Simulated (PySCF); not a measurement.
## Ionisation energy of At⁺ by level of theory

At⁺ [Xe] 4f14 5d10 6s2 6p4 (3P) → At²⁺ [Xe] 4f14 5d10 6s2 6p3 (4S), as a difference of total energies. Computed with PySCF 2.14 in aug-cc-pV5Z-PP with ECP60MDF (8s8p6d4f3g2h, 139 functions), with a scalar-relativistic core potential. Correlated levels: valence: 5s2 5p6 5d10 frozen. The calculations carry no spin-orbit coupling.

```tsv
method	ionisation energy (eV)	difference from reference (eV)
UHF	16.644	-1.236
LDA	18.065	+0.185
PBE	17.725	-0.155
PBE0	17.726	-0.154
r2SCAN	17.676	-0.204
MP2 (valence)	17.428	-0.452
SCS-MP2 (valence)	17.520	-0.360
```

Reference: 17.88 ± 0.02 eV (semi-empirical (NIST evaluation); NIST Atomic Spectra Database, ionization energies).

Spin-orbit coupling is strong in these open shells (close to jj coupling). The scalar numbers leave it out and a first-order estimate fails, so it can dominate the gap to the real levels.
